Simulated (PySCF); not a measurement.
PySCF input file for (S)-bromo-chloro-fluoromethane (CHBrClF), SMILES Cl[C@@H](Br)F, ωB97X/def2-TZVPD. Geometry: PBE0-D3(BJ)/def2-SVP.

```python
import numpy as np
from pyscf import gto, scf, dft, lo
from pyscf.data import radii
from pyscf.prop.polarizability import rks as pol

mol = gto.M(
    atom='''
    C    -0.59434048   -0.47663582   -0.35983254
    F    -0.87334316   -1.55288919    0.37215773
    Cl   -1.77833032    0.78866796   -0.04921061
    Br    1.20802933    0.11868471    0.03069784
    H    -0.62327967   -0.72550273   -1.42826837
    ''',
    basis='def2-TZVPD',
    charge=0,
    spin=0,
    max_memory=1600,
    verbose=4,
)
mf = dft.RKS(mol, xc='wb97x').density_fit(auxbasis='def2-universal-jkfit')
mf.grids.level = 3
mf.conv_tol = 1e-10
mf.max_cycle = 100
mf.kernel()
mf.analyze()

# [left out here: the lines that compute and print the populations, bond orders and multipoles]
```

Output:

```
PySCF version 2.14.0

[INPUT] verbose = 4
[INPUT] num. atoms = 5
[INPUT] num. electrons = 68
[INPUT] charge = 0
[INPUT] spin (= nelec alpha-beta = 2S) = 0
[INPUT] symmetry False subgroup None
[INPUT] Mole.unit = angstrom
[INPUT] Symbol           X                Y                Z      unit          X                Y                Z       unit  Magmom
[INPUT]  1 C     -0.594340480000  -0.476635820000  -0.359832540000 AA   -1.123140731943  -0.900711160957  -0.679984951307 Bohr   0.0
[INPUT]  2 F     -0.873343160000  -1.552889190000   0.372157730000 AA   -1.650379385162  -2.934535270898   0.703276184840 Bohr   0.0
[INPUT]  3 Cl    -1.778330320000   0.788667960000  -0.049210610000 AA   -3.360557263810   1.490366447619  -0.092994575323 Bohr   0.0
[INPUT]  4 Br     1.208029330000   0.118684710000   0.030697840000 AA    2.282844584142   0.224281597073   0.058010510216 Bohr   0.0
[INPUT]  5 H     -0.623279670000  -0.725502730000  -1.428268370000 AA   -1.177827875309  -1.371001462324  -2.699036051679 Bohr   0.0

nuclear repulsion = 322.601440229996
number of shells = 67
number of NR pGTOs = 302
number of NR cGTOs = 189
basis = def2-TZVPD
ecp = {}


[settings echo left out]
init E= -3172.32881193403
  HOMO = -0.356428924583286  LUMO = -0.0139786583843673  gap/eV = 9.31855
cycle= 1 E= -3172.81897814403  delta_E= -0.49  |g|= 0.812  |ddm|= 1.87
  HOMO = -0.415305653236852  LUMO = -0.0526067777812929  gap/eV = 9.86954
cycle= 2 E= -3172.78756582485  delta_E= 0.0314  |g|= 0.987  |ddm|= 1.08
  HOMO = -0.403793837668728  LUMO = 0.0286056900334234  gap/eV = 11.76619
cycle= 3 E= -3172.96260596741  delta_E= -0.175  |g|= 0.066  |ddm|= 0.507
  HOMO = -0.40410449934309  LUMO = 0.0338073784849834  gap/eV = 11.91619
cycle= 4 E= -3172.96319704941  delta_E= -0.000591  |g|= 0.0305  |ddm|= 0.0723
  HOMO = -0.405141863434052  LUMO = 0.0346098254829366  gap/eV = 11.96625
cycle= 5 E= -3172.96337371279  delta_E= -0.000177  |g|= 0.00899  |ddm|= 0.0299
[...]
MO #118 energy= 1.81753573973013   occ= 0
MO #119 energy= 1.84446057822933   occ= 0
MO #120 energy= 1.87962802113315   occ= 0
MO #121 energy= 1.89953659831706   occ= 0
MO #122 energy= 1.93077952190673   occ= 0
MO #123 energy= 1.95353673271549   occ= 0
MO #124 energy= 1.98886270348854   occ= 0
MO #125 energy= 2.02918353743677   occ= 0
MO #126 energy= 2.03496459188528   occ= 0
MO #127 energy= 2.04411604055152   occ= 0
MO #128 energy= 2.07327775985506   occ= 0
MO #129 energy= 2.09716200643963   occ= 0
MO #130 energy= 2.13433737118237   occ= 0
MO #131 energy= 2.14814674549174   occ= 0
MO #132 energy= 2.18223307510097   occ= 0
MO #133 energy= 2.19131784981172   occ= 0
MO #134 energy= 2.22875068721514   occ= 0
MO #135 energy= 2.27309947895959   occ= 0
MO #136 energy= 2.33724789093262   occ= 0
MO #137 energy= 2.43468651813934   occ= 0
MO #138 energy= 2.45981872555498   occ= 0
MO #139 energy= 2.48656730423931   occ= 0
MO #140 energy= 2.51421814292363   occ= 0
MO #141 energy= 2.55639241975171   occ= 0
MO #142 energy= 2.59185410499688   occ= 0
MO #143 energy= 2.62239002109779   occ= 0
MO #144 energy= 2.72936177234218   occ= 0
MO #145 energy= 2.78292892326544   occ= 0
MO #146 energy= 2.87230133475953   occ= 0
MO #147 energy= 2.93396938285291   occ= 0
MO #148 energy= 2.97259937097126   occ= 0
MO #149 energy= 3.12753063285664   occ= 0
MO #150 energy= 3.30942672129599   occ= 0
MO #151 energy= 3.35136561093461   occ= 0
MO #152 energy= 3.3676920982946    occ= 0
MO #153 energy= 3.41047927423596   occ= 0
MO #154 energy= 3.48983377937783   occ= 0
MO #155 energy= 3.49988496125389   occ= 0
MO #156 energy= 3.55000098319685   occ= 0
MO #157 energy= 3.66558908610912   occ= 0
MO #158 energy= 3.7362585858567    occ= 0
MO #159 energy= 3.76393429463427   occ= 0
MO #160 energy= 3.9532655179111    occ= 0
MO #161 energy= 3.97265099101434   occ= 0
MO #162 energy= 4.23730784708272   occ= 0
MO #163 energy= 4.24338099543958   occ= 0
MO #164 energy= 4.2488448737464    occ= 0
MO #165 energy= 4.28983706334169   occ= 0
MO #166 energy= 4.37363837308737   occ= 0
MO #167 energy= 4.38120584809033   occ= 0
MO #168 energy= 4.47236995182126   occ= 0
MO #169 energy= 4.75212697941113   occ= 0
MO #170 energy= 5.42338993574432   occ= 0
MO #171 energy= 6.93480645198133   occ= 0
MO #172 energy= 6.93751572080835   occ= 0
MO #173 energy= 7.05215088129984   occ= 0
MO #174 energy= 7.06706763829999   occ= 0
MO #175 energy= 7.37785204520319   occ= 0
MO #176 energy= 7.39091819030442   occ= 0
MO #177 energy= 7.47802396323152   occ= 0
MO #178 energy= 7.91803112352077   occ= 0
MO #179 energy= 8.59483298659105   occ= 0
MO #180 energy= 8.60236104806826   occ= 0
MO #181 energy= 8.87876251994979   occ= 0
MO #182 energy= 8.90956124082357   occ= 0
MO #183 energy= 9.33348819341145   occ= 0
MO #184 energy= 10.9973001056793   occ= 0
MO #185 energy= 11.0082331702543   occ= 0
MO #186 energy= 11.4196636792319   occ= 0
MO #187 energy= 22.3448197022433   occ= 0
MO #188 energy= 26.0233846821771   occ= 0
MO #189 energy= 57.3451852817967   occ= 0
 ** Mulliken pop on meta-lowdin orthogonal AOs  **
 ** Mulliken pop  **
pop of  0 C 1s            1.99993
pop of  0 C 2s            1.03753
pop of  0 C 3s            0.00527
pop of  0 C 4s            0.00174
pop of  0 C 5s            0.00013
pop of  0 C 6s            0.00039
pop of  0 C 2px           0.89001
pop of  0 C 2py           0.78646
pop of  0 C 2pz           1.02960
pop of  0 C 3px           0.00324
pop of  0 C 3py           0.00585
pop of  0 C 3pz           0.00547
pop of  0 C 4px           0.00153
pop of  0 C 4py           0.00117
pop of  0 C 4pz           0.00102
pop of  0 C 3dxy          0.00671
pop of  0 C 3dyz          0.00401
pop of  0 C 3dz^2         0.00537
pop of  0 C 3dxz          0.00374
pop of  0 C 3dx2-y2       0.00526
pop of  0 C 4dxy          0.00026
pop of  0 C 4dyz          0.00031
pop of  0 C 4dz^2         0.00022
pop of  0 C 4dxz          0.00010
pop of  0 C 4dx2-y2       0.00029
pop of  0 C 5dxy          0.00025
pop of  0 C 5dyz          0.00017
pop of  0 C 5dz^2         0.00004
pop of  0 C 5dxz          0.00037
pop of  0 C 5dx2-y2       0.00044
pop of  0 C 4f-3          0.00064
pop of  0 C 4f-2          0.00017
pop of  0 C 4f-1          0.00065
pop of  0 C 4f+0          0.00101
pop of  0 C 4f+1          0.00013
pop of  0 C 4f+2          0.00009
pop of  0 C 4f+3          0.00065
pop of  1 F 1s            1.99997
pop of  1 F 2s            1.82883
pop of  1 F 3s            0.00420
pop of  1 F 4s            0.00043
pop of  1 F 5s            0.00030
pop of  1 F 6s            0.00038
pop of  1 F 2px           1.90962
pop of  1 F 2py           1.66079
pop of  1 F 2pz           1.81896
pop of  1 F 3px           0.00380
pop of  1 F 3py           0.00212
pop of  1 F 3pz           0.00361
pop of  1 F 4px           0.00043
pop of  1 F 4py           0.00024
pop of  1 F 4pz           0.00034
pop of  1 F 5px           0.00034
pop of  1 F 5py           0.00052
pop of  1 F 5pz           0.00043
pop of  1 F 3dxy          0.00148
pop of  1 F 3dyz          0.00358
pop of  1 F 3dz^2         0.00103
pop of  1 F 3dxz          0.00078
pop of  1 F 3dx2-y2       0.00215
pop of  1 F 4dxy          0.00032
pop of  1 F 4dyz          0.00090
pop of  1 F 4dz^2         0.00019
pop of  1 F 4dxz          0.00021
pop of  1 F 4dx2-y2       0.00052
pop of  1 F 5dxy          0.00011
pop of  1 F 5dyz          0.00029
pop of  1 F 5dz^2         0.00004
pop of  1 F 5dxz          0.00010
pop of  1 F 5dx2-y2       0.00017
pop of  1 F 4f-3          0.00006
pop of  1 F 4f-2          0.00007
pop of  1 F 4f-1          0.00007
pop of  1 F 4f+0          0.00005
pop of  1 F 4f+1          0.00001
pop of  1 F 4f+2          0.00012
pop of  1 F 4f+3          0.00005
pop of  2 Cl 1s           1.99999
pop of  2 Cl 2s           1.99973
pop of  2 Cl 3s           1.87218
pop of  2 Cl 4s           0.00288
pop of  2 Cl 5s           0.00041
pop of  2 Cl 6s           0.00022
pop of  2 Cl 2px          1.99992
pop of  2 Cl 2py          1.99992
pop of  2 Cl 2pz          1.99993
pop of  2 Cl 3px          1.61237
pop of  2 Cl 3py          1.59150
pop of  2 Cl 3pz          1.94304
pop of  2 Cl 4px          0.00361
pop of  2 Cl 4py          0.00407
pop of  2 Cl 4pz          0.00256
pop of  2 Cl 5px          0.00030
pop of  2 Cl 5py          0.00027
pop of  2 Cl 5pz          0.00015
pop of  2 Cl 6px          0.00017
pop of  2 Cl 6py          0.00022
pop of  2 Cl 6pz          0.00018
pop of  2 Cl 7px          0.00007
pop of  2 Cl 7py          0.00010
pop of  2 Cl 7pz          0.00004
pop of  2 Cl 3dxy         0.00824
pop of  2 Cl 3dyz         0.00160
pop of  2 Cl 3dz^2        0.00286
pop of  2 Cl 3dxz         0.00142
pop of  2 Cl 3dx2-y2      0.00246
pop of  2 Cl 4dxy         0.00008
pop of  2 Cl 4dyz         0.00044
pop of  2 Cl 4dz^2        0.00012
pop of  2 Cl 4dxz         0.00043
pop of  2 Cl 4dx2-y2      0.00074
pop of  2 Cl 5dxy         0.00025
pop of  2 Cl 5dyz         0.00017
pop of  2 Cl 5dz^2        0.00010
pop of  2 Cl 5dxz         0.00013
pop of  2 Cl 5dx2-y2      0.00020
pop of  2 Cl 4f-3         0.00034
pop of  2 Cl 4f-2         0.00021
pop of  2 Cl 4f-1         0.00015
pop of  2 Cl 4f+0         0.00011
pop of  2 Cl 4f+1         0.00015
pop of  2 Cl 4f+2         0.00005
pop of  2 Cl 4f+3         0.00037
pop of  3 Br 1s           1.99997
pop of  3 Br 2s           1.99928
pop of  3 Br 3s           1.99773
pop of  3 Br 4s           1.92284
pop of  3 Br 5s           0.00302
pop of  3 Br 6s           0.00137
pop of  3 Br 7s           0.00071
pop of  3 Br 2px          1.99998
pop of  3 Br 2py          1.99998
pop of  3 Br 2pz          1.99998
pop of  3 Br 3px          1.99965
pop of  3 Br 3py          1.99979
pop of  3 Br 3pz          1.99979
pop of  3 Br 4px          1.25503
pop of  3 Br 4py          1.89651
pop of  3 Br 4pz          1.94186
pop of  3 Br 5px          0.00450
pop of  3 Br 5py          0.00195
pop of  3 Br 5pz          0.00204
pop of  3 Br 6px          0.00037
pop of  3 Br 6py          0.00022
pop of  3 Br 6pz          0.00020
pop of  3 Br 7px          0.00017
pop of  3 Br 7py          0.00029
pop of  3 Br 7pz          0.00020
pop of  3 Br 3dxy         1.99991
pop of  3 Br 3dyz         1.99993
pop of  3 Br 3dz^2        1.99993
pop of  3 Br 3dxz         1.99992
pop of  3 Br 3dx2-y2      1.99991
pop of  3 Br 4dxy         0.00276
pop of  3 Br 4dyz         0.00049
pop of  3 Br 4dz^2        0.00183
pop of  3 Br 4dxz         0.00165
pop of  3 Br 4dx2-y2      0.00425
pop of  3 Br 5dxy         0.00053
pop of  3 Br 5dyz         0.00013
pop of  3 Br 5dz^2        0.00013
pop of  3 Br 5dxz         0.00060
pop of  3 Br 5dx2-y2      0.00031
pop of  3 Br 6dxy         0.00021
pop of  3 Br 6dyz         0.00007
pop of  3 Br 6dz^2        0.00007
pop of  3 Br 6dxz         0.00025
pop of  3 Br 6dx2-y2      0.00022
pop of  3 Br 7dxy         0.00012
pop of  3 Br 7dyz         0.00003
pop of  3 Br 7dz^2        0.00006
pop of  3 Br 7dxz         0.00008
pop of  3 Br 7dx2-y2      0.00013
pop of  3 Br 4f-3         0.00045
pop of  3 Br 4f-2         0.00014
pop of  3 Br 4f-1         0.00004
pop of  3 Br 4f+0         0.00014
pop of  3 Br 4f+1         0.00030
pop of  3 Br 4f+2         0.00019
pop of  3 Br 4f+3         0.00040
pop of  4 H 1s            0.83885
pop of  4 H 2s            0.00607
pop of  4 H 3s            0.00343
pop of  4 H 2px           0.00094
pop of  4 H 2py           0.00120
pop of  4 H 2pz           0.00169
pop of  4 H 3px           0.00120
pop of  4 H 3py           0.00103
pop of  4 H 3pz           0.00063
 [note: PySCF takes these on meta-Lowdin orbitals]
 ** Mulliken atomic charges  **
charge of    0C =      0.19974
charge of    1F =     -0.24759
charge of    2Cl =     -0.05447
charge of    3Br =     -0.04264
charge of    4H =      0.14496
Dipole moment(X, Y, Z, Debye): -0.01510, -0.13930, -1.19787
Mulliken charges [ 0.1943 -0.1751 -0.1319 -0.1059  0.2186] spin [0. 0. 0. 0. 0.]
lowdin charges [-1.1991 -0.0828  0.5762  0.6482  0.0575] spin [0. 0. 0. 0. 0.]
meta_lowdin charges [ 0.1997 -0.2476 -0.0545 -0.0426  0.145 ] spin [0. 0. 0. 0. 0.]
IAO charges [ 0.1341 -0.2678 -0.0401 -0.0083  0.1821] spin [0. 0. 0. 0. 0.]
bond order C1-F2: Mayer 0.986, Wiberg (Lowdin) 2.166
bond order C1-Cl3: Mayer 1.008, Wiberg (Lowdin) 2.062
bond order F2-Cl3: Mayer 0.021, Wiberg (Lowdin) 0.350
bond order C1-Br4: Mayer 1.074, Wiberg (Lowdin) 1.950
bond order F2-Br4: Mayer -0.004, Wiberg (Lowdin) 0.345
bond order Cl3-Br4: Mayer 0.020, Wiberg (Lowdin) 0.392
bond order C1-H5: Mayer 0.937, Wiberg (Lowdin) 0.840
bond order F2-H5: Mayer 0.016, Wiberg (Lowdin) 0.173
bond order Cl3-H5: Mayer 0.014, Wiberg (Lowdin) 0.173
bond order Br4-H5: Mayer -0.021, Wiberg (Lowdin) 0.172
dipole / D [-0.0151 -0.1393 -1.1979] traceless quadrupole (Buckingham) / D A [[ 0.1179  0.0919  1.6941]
 [ 0.0919 -1.5847  2.4809]
 [ 1.6941  2.4809  1.4668]]
ESP charges [-0.4047  0.0308  0.0357  0.029   0.3092]
Isotropic polarizability 51.2279808349
Polarizability anisotropy 19.1431732581
 [note: in bohr^3; PySCF takes the anisotropy from the diagonal elements only, and the off-diagonal ones are not zero in this frame, so the full anisotropy is slightly larger]
```

The calculation finished and met its thresholds. The plain Löwdin charges and the Wiberg (Lowdin) indices are distorted by the large, diffuse basis; the Mayer bond orders show the four single bonds.

Cost: very roughly 40 core-seconds.
